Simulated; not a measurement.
The input:
Input:
```yaml
crystal:
  periodic: [false, false, false]
  atoms:
    - {symbol: Ge, position_ang: [0.01682949, 0.00687689, 1.03311619]}
    - {symbol: Br, position_ang: [1.00009172, -1.51961211, -0.47860423]}
    - {symbol: Br, position_ang: [-1.01547868, 1.51332467, -0.46595914]}
basis:
  gaussian:
    orbitals: STO-3G
hamiltonian:
  xc: b3lyp
magnetization: {spin_polarized: true, initial_magnetization: 4}
```

### Question
Predict the number of basis functions from B3LYP/STO-3G run with an electronic-structure code.

### Answer
54

### Question
What total energy does B3LYP/STO-3G give for this quintet, an excited state of GeBr2 (the ground state is a singlet)?

### Answer
-7144.7387 Eh
